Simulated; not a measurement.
All-electron atom: the tennessine ion Ts22+ in [Xe] 4f14 5d10 5f14 6s1 6p(1/2: 2, 3/2: 0) (not the ground configuration). Method: Dirac Kohn-Sham, PBE, spin-unpolarised, spherical densities, finite nucleus; Fermi nuclear charge, rms radius 6.13 fm (estimated from 0.836 A^(1/3) + 0.57 fm); computed with a radial shooting solver on a logarithmic mesh with Libxc functionals.

Normalised radial functions P(r) = r R(r) (large component), r in bohr:

```
   r/bohr * 6p3/2 (the largest magnitude, 1.3, reaches the edge; | marks zero)
 0.001999                             *
 0.002645                             |*
   0.0035                             |*
  0.00463                             |*
 0.006127                             | *
 0.008106                             |  *
  0.01073                             |   *
  0.01419                             |    *
  0.01878                             |     *
  0.02484                             |     *
  0.03287                             |    *
  0.04349                             |*
  0.05755                         *   |
  0.07614                     *       |
   0.1007                      *      |
   0.1333                             | *
   0.1764                             |          *
   0.2334                             |        *
   0.3088                       *     |
   0.4086             *               |
   0.5406                       *     |
   0.7153                             |                *
   0.9464                             |                          *
    1.252                             |                 *
    1.657                             |     *
    2.192                             |*
      2.9                             *
```

6p3/2 (empty): eigenvalue -483.54 eV, 4 radial nodes at r = 0.0459, 0.127, 0.279, 0.582 bohr, <r> = 0.947 bohr, 90 % of the charge inside 1.31 bohr.

Timing: the run behind this took 0.23 s of wall time on one thread (processor not recorded).
